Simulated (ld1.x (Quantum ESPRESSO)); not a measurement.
Po (Z = 84): what ld1.x (Quantum ESPRESSO) 7.5 does with a changed input

Command:

```bash
ld1.x < Po.in > Po.out
```

Input:

```
&input
   title='Po', zed=84., rel=1, dft='PZ', iswitch=3,
   config='[Xe] 4f14 5d10 6s2 6p3.5',
   nld=3, rlderiv=1.95, eminld=-15.0, emaxld=5.0, deld=0.04
 /
 &inputp
   pseudotype=4, tm=.true., lloc=-1, rcloc=1.55,
   nlcc=.false.,
   which_augfun='PSQ', rmatch_augfun=0.80,
   file_pseudopw='Po.UPF', file_wfcaegen='ae.wfc', file_wfcncgen='nc.wfc', file_beta='beta', file_chi='chi', file_wfcusgen='us.wfc'
 /
6
5S  1  0   2.00   0.00  1.05  1.15  0.0
6S  2  0   2.00   0.00  1.05  1.15  0.0
5P  2  1   6.00   0.00  1.30  1.80  0.0
6P  3  1   3.50   0.00  1.30  1.80  0.0
5D  3  2  10.00   0.00  1.00  1.35  0.0
5D  3  2   0.00  -1.75  1.00  1.35  0.0
 &test
   configts(1)='5s2 5p6 5d10 6s2 6p3.5'
 /
```

This is an input that runs to its end, with one change: pseudotype changed from 3 to 4. The unchanged file is no sound one. The ghost test of this file was not conclusive. Its overlap operator is not positive definite in a basis up to 400 Ry (lowest eigenvalue s -1.11), so the file is unfit for use: the generalised eigenproblem breaks down once the basis is large enough, and its test numbers describe a broken file.

Question: How does the run end?

Answer: The program refuses the input: "ld1_readin: specify correct pseudotype".

```
Program LD1 v.7.5

 %%%%%%%%%%%%%%%%%%%%%%%%%%%%%%%%%%%%%%%%%%%%%%%%%%%%%%%%%%%%%%%%%%%%%%%%%%%%%%
     Error in routine ld1_readin (1):
     specify correct pseudotype
 %%%%%%%%%%%%%%%%%%%%%%%%%%%%%%%%%%%%%%%%%%%%%%%%%%%%%%%%%%%%%%%%%%%%%%%%%%%%%%

     stopping ...
```
